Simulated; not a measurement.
A geometry optimisation was started from the structure below. GeH3(tBu) (intended: SMILES C[C](C)(C)[GeH3]), flat 2D drawing taken as the geometry.

```xyz
17

Ge    -1.1564    -1.1275     0.0000
C      0.0213     0.0210     0.0000
C      1.1698    -1.1567     0.0000
C     -1.1271     1.1987     0.0000
C      1.1990     1.1695     0.0000
H     -2.2305    -2.1749     0.0000
H     -2.3270    -0.1890     0.0000
H     -0.2473    -2.3217     0.0000
H      1.9308    -1.9371     0.0000
H      0.4885    -2.0065     0.0000
H      2.0374    -0.4963     0.0000
H     -1.8878     1.9787     0.0000
H     -1.9940     0.5389     0.0000
H     -0.4455     2.0490     0.0000
H      1.9794     1.9305     0.0000
H      0.5396     2.0357     0.0000
H      2.0497     0.4875     0.0000
```
Charge 0, spin multiplicity 1.

The numbers are results of PBE0/def2-TZVP, restricted, not measurements.

Convergence was not reached. Cause: geometry relaxation did not converge after 150 steps: max|allowed force component| = 2.26e-2 eV/Å (threshold 4.0e-3). The crowded flat start broke the molecule apart: the last geometry consists of GeH2, methane and propene. More steps or a looser threshold would not bring back GeH3(tBu); start from a three-dimensional geometry closer to equilibrium.

It made 150 energy evaluations.
